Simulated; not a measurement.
Worked example: C2H2Cl2Si + SiH2(CH3) → C2H2ClSi + SiH2(CH3)Cl

Species: C2H2Cl2Si `C#C[SiH](Cl)Cl`, singlet; SiH2(CH3), doublet; C2H2ClSi `C#C[SiH]Cl`, doublet; SiH2(CH3)Cl ((chlorosilyl)methane), singlet. A radical takes Cl: the energy is the difference in strength between two Si–Cl bonds in different surroundings.

Shapes, held fixed at every level: PBE0-D4/def2-TZVP. Programs: an electronic-structure code. The zero-point and thermal change to 298 K, harmonic and unscaled (PBE0-D4/def2-TZVP), is +1.2 kJ/mol.

At CCSD(T)/CBS estimate; 1 Eh = 2625.50 kJ/mol:

| species | energy (Eh) |
| --- | --- |
| C2H2Cl2Si | -1285.990863 |
| SiH2(CH3) | -330.082882 |
| C2H2ClSi | -826.099908 |
| SiH2(CH3)Cl | -789.976378 |

Work out ΔH(298 K) of the reaction at this level.


1. Products less reactants: (-826.099908) + (-789.976378) − [(-1285.990863) + (-330.082882)] = -0.002541 Eh = -6.7 kJ/mol.
2. With the thermal change: -6.7 + (+1.2) = -5.5 kJ/mol.

Other levels give -13.6 (SPW92/def2-TZVPP) to +16.3 kJ/mol (MP2/def2-SVP). No measured value is set beside it here. Spin contamination: C2H2ClSi (⟨S²⟩ up to 0.83). Open shells run unrestricted. The CBS estimate extrapolates MP2 from def2-TZVPP and def2-QZVPP and adds CCSD(T) − MP2 in the triple-zeta set, cores frozen.

Timing: 20 of the runs behind this (inputs of 6 to 8 atoms) needed 1.2 s to 4.8 min of wall time each (median 10 s), on 2 threads (processor not recorded). Of these: CCSD(T)/def2-SVP single point (4 runs), 1.2 to 9.5 s each; PBE0-D4/def2-TZVP vibrational analysis (4 runs), 69 s to 4.8 min each. Each time covers all that its run computed. The program was a development build.
